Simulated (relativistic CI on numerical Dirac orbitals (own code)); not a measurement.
## One change at a time: Sg XCIX

Base calculation: Dirac-Coulomb-Breit CI, orbitals from a KLI potential per configuration, a model potential for QED, unscaled Slater integrals.

CI space (outside the closed core 1s2): 2s²2p⁴, 2s2p⁵, 2p⁶, 2s²2p³3s, 2s²2p³3p, 2s²2p³3d, 2p⁵3s, 2p⁵3p, 2s2p⁴3s, 2p⁵3d, 2s2p⁴3p, 2s²2p³4s, 2s²2p³4p, 2s2p⁴3d, 2s²2p³4d, 2s²2p²3s². Levels of other configurations are missing.

The lowest level and the first level of each name with at least 55 % of one term (blank where a level has no safe partner in the second run):

```
        Level  Base (eV)  Shift (eV)
   2s²2p⁴ ³P2        0.0         0.0
   2s²2p⁴ ¹S0      108.2            
   2s²2p⁴ ³P1     8188.3     -8188.3
   2s²2p⁴ ¹D2     8200.7     -8142.0
   2s2p⁵ ³P°2     8915.6     -8441.8
   2s2p⁵ ¹P°1     9065.0            
   2s²2p⁴ ³P0    16488.4            
   2s2p⁵ ³P°0    17146.7    -16672.9
   2s2p⁵ ³P°1    17189.7            
      2p⁶ ¹S0    18048.8    -16942.9
 2s²2p³3p ³P0    19836.3      -424.5
2s²2p³3d ³P°0    19956.3            
2s²2p³3s ³D°3    25345.5     -6010.7
2s²2p³3s ³S°1    25349.7
```

At this charge energies of transitions that change n are usually good to better than 1 %, and those within a shell (Δn = 0) to a few per cent.

Question: One thing was changed in a second run, which moved the levels as shown. Which?
A. configuration mixing switched off
B. non-relativistic limit
C. QED terms removed
D. Breit term removed
E. P86 correlation estimate

Answer: B. Non-relativistic limit. Without relativity the fine structure collapses and s electrons lose their extra binding.

LS names give the leading component of a level, which can be under half, so a name can repeat, a term be missing and a line seem to break the LS rules.

Of two timed runs behind this, the shorter took 0.36 s of wall time and the longer 1.4 s, on one thread (processor not recorded).
